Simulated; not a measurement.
All-electron atom: Ta+ in [Xe] 4f14 5d3 6s1 (the NIST ground configuration). Calculated with a radial shooting solver on a logarithmic mesh with Libxc functionals: scalar-relativistic Kohn-Sham, LDA (Slater exchange, VWN5 correlation), spin-polarised, spherical densities, finite nucleus; open shells are filled with parallel spins first (spin-orbit coupling, left out, can overturn this in heavy ions); Fermi nuclear charge, rms radius 5.3507 fm.

Unscreened Slater integrals over Kohn-Sham orbitals (cm^-1). They are taken over the spin-up orbitals.

| integral | value |
|---|---|
| F0(5d,5d) | 95478 |
| F2(5d,5d) | 48207 |
| F4(5d,5d) | 31278 |
| F0(5d,6s) | 74889 |
| G2(5d,6s) | 23840 |
| F0(5d,4f) | 125770 |
| F2(5d,4f) | 26828 |
| F4(5d,4f) | 12354 |
| G1(5d,4f) | 10932 |
| G3(5d,4f) | 9067.7 |
| G5(5d,4f) | 6950.0 |
| F0(5d,5p) | 114300 |
| F2(5d,5p) | 52352 |
| G1(5d,5p) | 60150 |
| G3(5d,5p) | 36713 |
| F0(6s,6s) | 65848 |
| F0(6s,4f) | 86170 |
| G3(6s,4f) | 2725.4 |
| F0(6s,5p) | 81543 |
| G1(6s,5p) | 6627.6 |
| F0(4f,4f) | 317420 |
| F2(4f,4f) | 151590 |
| F4(4f,4f) | 95259 |
| F6(4f,4f) | 68576 |
| F0(4f,5p) | 186120 |
| F2(4f,5p) | 59805 |
| G2(4f,5p) | 27870 |
| G4(4f,5p) | 22059 |
| F0(5p,5p) | 152310 |
| F2(5p,5p) | 81737 |

Derived for the open shells (J is the average intra-shell exchange parameter used in DFT+U). 5d: Racah B = F2/49 - 5 F4/441 = 629.2 cm^-1, C = 35 F4/441 = 2482 cm^-1, C/B = 3.95, F4/F2 = 0.649, J = (F2 + F4)/14 = 5677 cm^-1.

Run time: the run behind this needed 0.44 s of wall time on one thread (processor not recorded).
